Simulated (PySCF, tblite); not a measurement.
A set of runs on `[CH2]C/C(=C\Br)C1=CC1` [radical]; the geometry of each is named by its level. Settings lines and outputs come from a driver script.

C7H8Br (doublet state).
Atom-mapped SMILES: `[CH2:1][CH2:2]/[C:3](=[CH:4]\[Br:5])[C:6]1=[CH:7][CH2:8]1` (hydrogens: H9, H10 on C1; H11, H12 on C2; H13 on C4; H14 on C7; H15, H16 on C8)

Step 1: GFN2-xTB geometry optimisation, gas phase (tblite 0.8.0) (from a force-field or distance-geometry start)
```json
{"job": {"kind": "relax", "xc": "GFN2-xTB", "basis": "xTB"}, "charge": 0, "multiplicity": 2}
```
```
step      E/eV     max force
  0    -624.22777    2.831
  1    -624.34294    2.759
  2    -624.41836    1.085
...
108    -624.54738    0.024
109    -624.54742    0.015
110    -624.54745    0.020
111    -624.54748    0.014
112    -624.54752    0.010
```

Energy lowered by 7.4 kcal/mol over 112 steps; largest atomic force 0.010 eV/Å at the end. «max force» is the largest atomic force in eV/Å.

Step 2: GFN2-xTB harmonic vibrations, gas phase (tblite 0.8.0) (on the GFN2-xTB geometry)
```json
{"job": {"kind": "ir", "xc": "GFN2-xTB", "basis": "xTB"}, "charge": 0, "multiplicity": 2}
```
```
(table of modes left out)
```

42 modes from 60 to 3242 cm⁻¹ (unscaled, harmonic); zero-point energy 74.8 kcal/mol; all wavenumbers are real at this level.

Step 3: UKS B3LYP, def2-TZVP with a decontracted core on Br, pcH-1 on C H, non-relativistic, mean-field spin-orbit, GIAO (PySCF 2.14.0) (on the GFN2-xTB geometry)
```json
{"job": {"kind": "epr", "basis": "pcH-1"}, "charge": 0, "multiplicity": 2}
```
```
...
E = -2845.61001201 Eh   <S^2> = 0.7555 (exact 0.7500)
g shifts (ppm)      1          2          3
  rmc          -146       -146       -146
  gc             24         24         22
  oz_so         -79       2266       3065
  total        -201       2144       2941
hyperfine (MHz)  atom isotope    a_iso     a_fc   dipolar eigenvalues
    0   13C      95.54      95.69    -80.40    -79.44    159.84
    1   13C     -26.14     -26.15     -2.54      0.81      1.73
    2   13C      78.28      78.32    -10.81     -3.20     14.01
    3   13C       7.24       6.99     -8.01     -6.81     14.82
    4  79Br       0.35       0.98    -12.81     -5.93     18.75
    5   13C       0.15       0.15     -1.57     -0.56      2.13
    6   13C      -2.54      -2.54     -3.54      1.42      2.13
    7   13C       1.25       1.25     -0.54     -0.22      0.76
    8    1H     -59.93     -59.93    -38.25     -0.62     38.87
    9    1H     -60.83     -60.84    -38.67     -0.35     39.02
   10    1H      24.53      24.53     -4.92     -4.39      9.31
   11    1H      36.87      36.86     -5.08     -4.15      9.24
   12    1H      -1.77      -1.82     -4.19     -1.32      5.50
   13    1H       2.44       2.44     -1.47     -0.91      2.39
   14    1H       0.29       0.29     -0.74     -0.59      1.33
...
```

⟨S²⟩ 0.755; g_iso 2.0039. rmc, gc and oz_so are the mass-correction, gauge-correction and orbital-Zeeman/spin–orbit parts of the g shift along its three principal axes; a_iso is the isotropic hyperfine coupling and a_fc its Fermi-contact part. The log counts atoms from 0, this text from 1.

**Question.** CPU time on Arm Neoverse V2, one thread, no GPU (shared host)?

**Answer.** CPU time, step 3: 5.3 min.

Geometry of the electronic-property runs (GFN2-xTB):
```
atom  x, y, z in Å
C1    -0.6378   -2.1319   -0.1782
C2    -1.2897   -0.9468    0.4031
C3    -0.5306    0.2160   -0.2101
C4    -0.8851    0.8281   -1.3518
Br5   -2.4418    0.4177   -2.3317
C6     0.6740    0.6106    0.4291
C7     1.5760    0.4865    1.3697
C8     1.8087    1.5957    0.3900
H9    -0.8926   -2.4451   -1.1727
H10    0.2478   -2.5358    0.2721
H11   -1.1872   -0.9171    1.4881
H12   -2.3434   -0.8869    0.1251
H13   -0.2918    1.6097   -1.7982
H14    1.9678   -0.0080    2.2230
H15    2.5839    1.4940   -0.3626
H16    1.6342    2.6224    0.6938
```

 (This holds for the electronic-property runs.)

One conformer stands for the species.
